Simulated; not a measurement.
Consider the cleavage of the Al–Ge bond: `[CH3][AlH][GeH3]` + `NBO` → `[CH3][AlH][O]BN` + GeH₄.

Isolated molecules relaxed with PBE0-D4/def2-TZVP; ΔE leaves out vibrations. CBS: MP2 limit from def2 TZ/QZ plus the TZ coupled-cluster correction, frozen cores. This one scheme is used for every species. DFT in def2-TZVPP. B3LYP here is the variant with VWN-RPA as its local correlation; programs differ in this. For Ge outer-core shells are correlated without core-valence functions, which leaves a few kJ/mol of doubt a bond. Scalar relativity is left out up to krypton. One conformer a species, not always the lowest.

```json
{"level": "PBE-D4", "ΔE (kJ/mol)": "-101.1", "difference from CCSD(T)/CBS": "15.8"}
{"level": "PBE0-D4", "ΔE (kJ/mol)": "-105.0", "difference from CCSD(T)/CBS": "11.9"}
{"level": "B3LYP-D4", "ΔE (kJ/mol)": "-121.9", "difference from CCSD(T)/CBS": "-5.0"}
{"level": "ωB97X-V", "ΔE (kJ/mol)": "-119.3", "difference from CCSD(T)/CBS": "-2.4"}
{"level": "B2PLYP", "ΔE (kJ/mol)": "-124.5", "difference from CCSD(T)/CBS": "-7.6"}
{"level": "r2SCAN", "ΔE (kJ/mol)": "-117.5", "difference from CCSD(T)/CBS": "-0.6"}
{"level": "HF/def2-TZVPP", "ΔE (kJ/mol)": "-136.0", "difference from CCSD(T)/CBS": "-19.1"}
{"level": "MP2/def2-TZVPP", "ΔE (kJ/mol)": "-124.1", "difference from CCSD(T)/CBS": "-7.2"}
{"level": "SCS-MP2/def2-QZVPP", "ΔE (kJ/mol)": "-127.4", "difference from CCSD(T)/CBS": "-10.5"}
{"level": "HF/CBS(def2)", "ΔE (kJ/mol)": "-138.7", "difference from CCSD(T)/CBS": "-21.8"}
{"level": "CCSD(T)/CBS", "ΔE (kJ/mol)": "-116.9", "difference from CCSD(T)/CBS": "0"}
```

Largest T1 diagnostic among the species: 0.012.

In def2-TZVPP, CCSD(T) changes the Hartree–Fock value by +17.4 kJ/mol (the triples alone add +1.8 kJ/mol) and MP2 changes it by +11.9 kJ/mol. From PBE to PBE0 (25 % exact exchange), in def2-TZVPP and without D4, ΔE moves by −4.0 kJ/mol.

CCSD(T)/CBS has its own doubt, a few kJ/mol and more with outer-core shells, so smaller differences from it don't rank the levels.

Wall-clock times of runs on species here (5 to 12 atoms): PBE-D4/def2-TZVPP single point (4 runs), 0.8 to 2.6 s each on 2 to 4 threads; wB97X-V/def2-TZVPP single point (4 runs), 1.9 to 8.5 s each on 2 to 4 threads; CCSD(T)/def2-QZVPP single point (2 runs), 6.5 to 33 s each on 2 threads, plus one NVIDIA H100 GPU for one of the runs; PBE0-D4/def2-TZVP vibrational analysis (3 runs), 17 s to 2 min each on 2 threads. The processor was Arm Neoverse V1 (where recorded). Some hosts and some GPUs were shared, so the times are rough. The program was a development build.
